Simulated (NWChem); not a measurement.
```tsv
	SMILES	formula	geometry optimised at
A	C1OC[SiH2]1	C2H6OSi	PBE0/def2-SVP
B	C([SiH3])([SiH3])F	CH7FSi2	PBE0/def2-SVP
C	C[SiH2]C=O	C2H6OSi	PBE0/def2-SVP
D	F[SiH2]C[SiH3]	CH7FSi2	PBE0/def2-SVP
```

Rank by solvation free energy in water, lowest first, as NWChem gives it at PBE0/def2-SVP with SMD on gas-phase geometries. Flexible species stand in one conformer each, which need not be the lowest.

A (-1.4 kcal/mol), C (0.2 kcal/mol), D (1.3 kcal/mol), B (2.1 kcal/mol)
